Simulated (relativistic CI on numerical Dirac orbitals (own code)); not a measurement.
## What each ingredient does to the levels of Bk⁷³⁺

Base calculation: Dirac-Coulomb-Breit CI, separate exchange-only KLI orbitals for each configuration, model QED (radiative potential, 1s self-energy scaled to tabulated hydrogen-like ionisation energies), unscaled Slater integrals.

Configurations in the expansion (outside the closed core [Ne]): 3s2 3p6 3d6, 3s2 3p5 3d7, 3s2 3p4 3d8, 3s 3p6 3d7, 3p6 3d8, 3s 3p5 3d8, 3s2 3p6 3d5 4s, 3s2 3p6 3d5 4p, 3s2 3p4 3d7 4s, 3s2 3p6 3d5 4d, 3s2 3p5 3d6 4s, 3s2 3p6 3d5 4f, 3s2 3p6 3d4 4s2, 3s 3p6 3d6 4s, 3s2 3p6 3d5 5s, 3s2 3p5 3d5 4s2. Levels of other configurations are missing.

Variants: (1) only the first 3 configurations. Shifts of the energy above 3s2 3p6 3d6 3F_4, in eV, for the lowest level and the first level of each name with at least 55 % of one term (blank where a level changes its place among those of its configuration and J or its character, or is not in the variant):

| Level | Base | Δ(1) |
| --- | --- | --- |
| 3s2 3p6 3d6 3F_4 | 0.000 | 0.000 |
| 3s2 3p6 3d6 3P_0 | 42.169 | +0.237 |
| 3s2 3p6 3d6 3H_6 | 252.500 | -0.212 |
| 3s2 3p6 3d6 3G_5 | 253.453 | -0.152 |
| 3s2 3p6 3d6 3P_1 | 290.765 | +0.220 |
| 3s2 3p6 3d6 3F_3 | 290.859 | +0.144 |
| 3s2 3p6 3d6 5D_2 | 493.513 | -0.045 |
| 3s2 3p6 3d6 5D_0 | 497.095 | -0.218 |
| 3s2 3p6 3d6 3H_5 | 505.397 | -0.217 |
| 3s2 3p6 3d6 1I_6 | 508.539 | -0.277 |
| 3s2 3p6 3d6 1S_0 | 599.992 | +0.256 |
| 3s2 3p5 3d7 5G°_6 | 709.636 | -0.333 |
| 3s2 3p5 3d7 3P°_0 | 726.490 | +0.836 |
| 3s2 3p5 3d7 3F°_4 | 749.225 | +0.157 |

At this charge energies of transitions that change n are usually good to better than 1 %, and those within a shell (Δn = 0) to a few per cent.

Ionisation energy from the two ground configurations alone: base 9239.99 eV. The NIST ASD value (theoretical) is 9240 eV.

LS names give the leading component of a level, which can be under half, so a name can repeat, a term be missing and a line seem to break the LS rules.

Timing: of two timed runs behind this, the shorter took 0.26 s of wall time and the longer 1.8 s, on one thread (processor not recorded).
